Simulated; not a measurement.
All-electron atom: U I in [Rn] 5f3 6d0.5 7s2 7p0.5 (fractional occupations, a model configuration).

Method: scalar-relativistic Kohn-Sham, PBEsol, spin-unpolarised, spherical densities, point nucleus; computed with a radial shooting solver on a logarithmic mesh with Libxc functionals.

Energy parts (eV):
| part | energy |
|---|---|
| total | -761162.41 |
| kinetic | 896337.29 |
| electron-nucleus | -1928030.53 |
| Hartree | 283184.32 |
| exchange-correlation | -12653.49 |

Orbitals (lengths in bohr, moments of r in powers of bohr; r(max) is where P^2 peaks; r(90%) holds 90 % of the orbital's charge):
| orbital | occ. | eigenvalue (eV) | r(90%) | r(max) | <r^2> |
|---|---|---|---|---|---|
| 1s | 2 | -116074.7 | 0.0253 | 0.008114 | 0.0002613 |
| 2s | 2 | -21704.21 | 0.0895 | 0.04827 | 0.003906 |
| 2p | 6 | -18021.12 | 0.0874 | 0.04128 | 0.003497 |
| 3s | 2 | -5480.623 | 0.217 | 0.1367 | 0.02503 |
| 3p | 6 | -4458.848 | 0.228 | 0.1395 | 0.02687 |
| 3d | 10 | -3575.316 | 0.214 | 0.1140 | 0.02237 |
| 4s | 2 | -1397.160 | 0.458 | 0.3043 | 0.1156 |
| 4p | 6 | -1063.572 | 0.498 | 0.3255 | 0.1351 |
| 4d | 10 | -728.8688 | 0.530 | 0.3286 | 0.1475 |
| 4f | 14 | -374.0007 | 0.550 | 0.2854 | 0.1473 |
| 5s | 2 | -311.4575 | 0.941 | 0.6327 | 0.4967 |
| 5p | 6 | -208.3324 | 1.07 | 0.7036 | 0.6333 |
| 5d | 10 | -100.1461 | 1.29 | 0.7965 | 0.8864 |
| 5f | 3 | -4.5516 | 2.43 | 1.062 | 2.765 |
| 6s | 2 | -49.1562 | 2.09 | 1.348 | 2.411 |
| 6p | 6 | -24.4423 | 2.62 | 1.611 | 3.704 |
| 6d | 0.5 | -3.1834 | 4.93 | 2.370 | 11.71 |
| 7s | 2 | -4.9053 | 5.77 | 3.424 | 17.67 |
| 7p | 0.5 | -1.5601 | 8.60 | 4.800 | 38.02 |

The highest occupied level is 7p at -1.560 eV. Summed over all electrons, <r^2> = 114.2 bohr^2, which gives a Langevin (diamagnetic) susceptibility term of -90.5 x 10^-6 cm^3/mol.

Run time: the calculation behind this took 0.28 s of wall time on one thread (processor not recorded).
